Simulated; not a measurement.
Reactions of H₃InSe, SMILES `[SeH][InH2]`.

Computed with an electronic-structure code on PBE0-D4/def2-TZVP structures; ΔE is electronic, products minus reactants. CCSD(T)/CBS is the MP2 limit (def2-TZVPP, def2-QZVPP) plus CCSD(T) − MP2 in def2-TZVPP, frozen cores. This one scheme is used for every species. Functionals use def2-TZVPP. Elements past krypton have def2 core potentials. For In, Se outer-core shells are correlated without core-valence functions, which leaves a few kJ/mol of doubt a bond. Scalar relativity is left out up to krypton. Each species was taken in one conformer, which may not be the lowest. Close contacts that the SMILES don't draw, and that count in the energies: In···O 2.48 Å in `OC[CH2][InH2]`.

| reaction | PBE0-D4 (kJ/mol) |
| --- | --- |
| `[SeH][InH2]` + `CCO` → `OC[CH2][InH2]` + H₂Se | 132 |
| `[SeH][InH2]` + `CCO` → `CC[O][InH2]` + H₂Se | 97 |
| `[SeH][InH2]` + H₂S → `[SH][InH2]` + H₂Se | 20 |
| `[SeH][InH2]` + `CO[SiH2]C` → `CO[SiH](C)[SeH]` + `[InH3]` | 44 |
| `[SeH][InH2]` + CH₃NH₂ → `C[NH][InH2]` + H₂Se | 109 |
| `[SeH][InH2]` + `CC=N` → `CC(=N)[SeH]` + `[InH3]` | 141 |
| `[SeH][InH2]` + `C1CO1` → `[SeH]C1CO1` + `[InH3]` | 169 |
| `[SeH][InH2]` + `CC(O)F` → `CC(O)(F)[SeH]` + `[InH3]` | 169 |
| `[SeH][InH2]` + `N[SiH2][AlH2]` → `N[SiH2][AlH][SeH]` + `[InH3]` | -10 |
| `[SeH][InH2]` + `CC#N` → `N#CC[SeH]` + `[InH3]` | 192 |

(1) Give the CCSD(T)/CBS values in the same order. (Best estimate.)

Largest T1 diagnostic: 0.016, for `C[NH][InH2]`.

Results:

(1) The calculation gave: 122, 86, 22, 50, 100, 149, 175, 174, -4, 196 kJ/mol.

Wall times of runs on species here (3 to 13 atoms): PBE0-D4/def2-TZVPP single point (22 runs), 0.25 to 10 s each on 2 to 4 threads, plus one NVIDIA H100 GPU for one of the runs; PBE0-D4/def2-TZVP vibrational analysis (19 runs), 2.9 s to 5.3 min each on 2 to 4 threads. They ran on various AMD EPYC, Arm Neoverse and Intel Xeon processors (where recorded). Some hosts and some GPUs were shared with other jobs. The program was a development build.
